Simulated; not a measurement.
Program: an electronic-structure code. Geometries: PBE0-D4/def2-TZVP. ΔE: electronic, gas phase. CCSD(T)/CBS is the MP2 limit (def2-TZVPP, def2-QZVPP) plus CCSD(T) − MP2 in def2-TZVPP, frozen cores. Functionals use def2-TZVPP. B3LYP here is the variant with VWN-RPA as its local correlation; programs differ in this. Each species was taken in one conformer, which may not be the lowest.

Reaction (substitution at a C–C bond): `CC(=O)C(C)C` + `[SiH3]OBS` → `CSBO[SiH3]` + `CC(C)C=O`

| level | ΔE (kcal/mol) | difference from CCSD(T)/CBS |
| --- | --- | --- |
| PBE0-D4 | 7.3 | -0.2 |
| ωB97X-V | 7.6 | 0.1 |
| ωB97M-V | 7.7 | 0.2 |
| B2PLYP | 6.9 | -0.6 |
| r2SCAN | 7.3 | -0.2 |
| PBE0 | 6.9 | -0.6 |
| B3LYP | 6.6 | -0.9 |
| HF/def2-TZVPP | 7.5 | 0.0 |
| MP2/def2-TZVPP | 7.5 | 0.0 |
| SCS-MP2/def2-TZVPP | 7.1 | -0.4 |
| CCSD/def2-TZVPP | 7.9 | 0.4 |
| CCSD(T)/def2-TZVPP | 7.7 | 0.2 |
| HF/def2-QZVPP | 7.5 | 0.0 |
| HF/CBS(def2) | 7.5 | 0.0 |
| MP2/CBS(def2) | 7.3 | -0.2 |
| CCSD/CBS(def2) | 7.7 | 0.2 |
| CCSD(T)/CBS | 7.5 | 0 |

Largest T1 diagnostic among the species: 0.013.

The D4 term adds +0.7 kcal/mol with B3LYP and +0.5 kcal/mol with PBE0; it sums over pairs of atoms, weighted by their polarisabilities, and B3LYP, whose exchange is more repulsive, gets the larger term.

CCSD(T)/CBS has its own doubt, a few kJ/mol and more with outer-core shells, so smaller differences from it don't rank the levels.

Wall times of runs on species here (9 to 16 atoms): PBE0-D4/def2-TZVPP single point (4 runs), 2.1 to 4.1 s each on 2 to 4 threads, plus one NVIDIA H100 GPU for one of the runs; PBE0-D4/def2-TZVP vibrational analysis (3 runs), 2.2 to 2.8 min each on 2 to 4 threads. They ran on various AMD EPYC, Arm Neoverse and Intel Xeon processors (where recorded). Some hosts and some GPUs were shared, and the program was a development build.
